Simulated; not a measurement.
Reactions of CH$_{5}$ISi$_{2}$, SMILES `I[SiH]1C[SiH2]1`.

Program: an electronic-structure code. Geometries: PBE0-D4/def2-TZVP. ΔE: electronic, gas phase. CCSD(T)/CBS is the MP2 limit (def2-TZVPP, def2-QZVPP) plus CCSD(T) − MP2 in def2-TZVPP, frozen cores. This one scheme is used for every species, atoms too. For atomizations the MP2-based limit and the directly extrapolated one differ by several kJ/mol either way, and by 10 to 25 for some Ge, Se and Sn compounds, so smaller differences from it don't rank the levels. No spin–orbit coupling; open shells (•) take unrestricted orbitals. Spin–orbit coupling would lower the free atoms: a little for C, Si; strongly for I. def2 core potentials past Kr. For I, Se outer-core shells are correlated without core-valence functions, so the limit isn't a true one: a few kJ/mol of doubt a bond, and 10 to 20 or more in all where bonds break to atoms. Scalar relativity is left out up to krypton. Each species was taken in one conformer, which may not be the lowest. Close contacts that the SMILES don't draw, and that count in the energies: H···Si 1.63 Å in `O[SiH]1C[SiH2]1`.

```json
{"reaction": "`I[SiH]1C[SiH2]1` → C• + 5 H• + I• + 2 Si•", "MP2/CBS(def2) (kJ/mol)": "2843", "HF/CBS(def2) (kJ/mol)": "2068", "CCSD(T)/CBS(def2) (kJ/mol)": "2818"}
{"reaction": "`I[SiH]1C[SiH2]1` + H₂O → `O[SiH]1C[SiH2]1` + HI", "MP2/CBS(def2) (kJ/mol)": "49", "HF/CBS(def2) (kJ/mol)": "27", "CCSD(T)/CBS(def2) (kJ/mol)": "36"}
{"reaction": "`I[SiH]1C[SiH2]1` + NH₃ → `N[SiH]1C[SiH2]1` + HI", "MP2/CBS(def2) (kJ/mol)": "61", "HF/CBS(def2) (kJ/mol)": "40", "CCSD(T)/CBS(def2) (kJ/mol)": "53"}
{"reaction": "`I[SiH]1C[SiH2]1` + H₂S → `S[SiH]1C[SiH2]1` + HI", "MP2/CBS(def2) (kJ/mol)": "38", "HF/CBS(def2) (kJ/mol)": "33", "CCSD(T)/CBS(def2) (kJ/mol)": "33"}
{"reaction": "`I[SiH]1C[SiH2]1` + HCl → `Cl[SiH]1C[SiH2]1` + HI", "MP2/CBS(def2) (kJ/mol)": "7", "HF/CBS(def2) (kJ/mol)": "-11", "CCSD(T)/CBS(def2) (kJ/mol)": "2"}
{"reaction": "`I[SiH]1C[SiH2]1` + H₂Se → `[SeH][SiH]1C[SiH2]1` + HI", "MP2/CBS(def2) (kJ/mol)": "28", "HF/CBS(def2) (kJ/mol)": "27", "CCSD(T)/CBS(def2) (kJ/mol)": "24"}
{"reaction": "`I[SiH]1C[SiH2]1` + H₂ → `C1[SiH2][SiH2]1` + HI", "MP2/CBS(def2) (kJ/mol)": "88", "HF/CBS(def2) (kJ/mol)": "47", "CCSD(T)/CBS(def2) (kJ/mol)": "72"}
```

Largest T1 diagnostic: 0.014, for `O[SiH]1C[SiH2]1`.

Wall times of runs on species here (2 to 11 atoms): PBE0-D4/def2-TZVPP single point (14 runs), 0.05 to 4.5 s each on 2 to 4 threads; CCSD(T)/def2-QZVPP single point (7 runs), 0.15 to 10 s each on 2 threads; PBE0-D4/def2-TZVP vibrational analysis (13 runs), 0.15 s to 2.7 min each on 2 to 4 threads; PBE0-D4/def2-TZVP relaxation (14 runs), 0.15 to 46 s each on 2 to 4 threads; CCSD(T)/def2-TZVPP single point (14 runs), 0.1 s to 4.6 min each on 2 to 4 threads; MP2/def2-QZVPP single point (7 runs), 18 to 29 s each on 2 to 4 threads. They ran on various AMD EPYC, Arm Neoverse and Intel Xeon processors (where recorded). Some hosts were shared, so the times are rough. The program was a development build.
